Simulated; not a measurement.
Hs+, configuration [Rn] 5f13 6d5 7s2 7p1 (not the ground configuration). Calculated with a radial shooting solver on a logarithmic mesh with Libxc functionals: Dirac Kohn-Sham, PBEsol, spin-unpolarised, spherical densities, finite nucleus; open shells fill j = l - 1/2 first; Fermi nuclear charge, rms radius 5.97 fm (estimated from 0.836 A^(1/3) + 0.57 fm).

Radial electron density D(r) = 4 pi r^2 rho(r):

| r (bohr) | D(r) (e/bohr) |
|---|---|
| 0.00089 | 51.60 |
| 0.001044 | 61.16 |
| 0.001226 | 71.99 |
| 0.001438 | 84.08 |
| 0.001701 | 98.04 |
| 0.001997 | 112.3 |
| 0.002343 | 127.2 |
| 0.00275 | 142.2 |
| 0.003227 | 156.5 |
| 0.003787 | 169.3 |
| 0.004479 | 180.1 |
| 0.005257 | 186.7 |
| 0.006169 | 189.1 |
| 0.007239 | 186.9 |
| 0.008495 | 180.8 |
| 0.01005 | 172.0 |
| 0.01179 | 164.0 |
| 0.01384 | 159.8 |
| 0.01624 | 162.3 |
| 0.01906 | 172.6 |
| 0.02254 | 189.8 |
| 0.02646 | 206.6 |
| 0.03105 | 216.5 |
| 0.03643 | 214.3 |
| 0.04275 | 200.8 |
| 0.05058 | 184.4 |
| 0.05935 | 179.3 |
| 0.06965 | 190.9 |
| 0.08174 | 210.6 |
| 0.09592 | 219.0 |
| 0.1126 | 202.8 |
| 0.1332 | 169.6 |
| 0.1563 | 149.6 |
| 0.1834 | 155.0 |
| 0.2152 | 168.3 |
| 0.2525 | 160.4 |
| 0.2987 | 123.4 |
| 0.3505 | 85.62 |
| 0.4114 | 67.81 |
| 0.4827 | 66.52 |
| 0.5665 | 64.97 |
| 0.6701 | 54.83 |
| 0.7864 | 41.66 |
| 0.9229 | 30.43 |
| 1.083 | 22.05 |
| 1.271 | 15.59 |
| 1.503 | 10.43 |
| 1.764 | 7.044 |
| 2.07 | 4.803 |
| 2.43 | 3.224 |
| 2.851 | 2.008 |
| 3.346 | 1.095 |
| 3.958 | 0.4812 |
| 4.645 | 0.1810 |
| 5.451 | 0.05564 |
| 6.396 | 0.01357 |
| 7.506 | 0.002516 |
| 8.879 | 0.0003024 |

D(r) has 5 maxima, at r = 0.00617, 0.0328, 0.0944, 0.224, 0.506 bohr, and minima at 0.0143, 0.0575, 0.163, 0.449 bohr, inside which lie 2.21, 10.61, 30.30, 63.82 electrons.

Timing: the run behind this took 0.24 s (wall time) on one thread (processor not recorded).
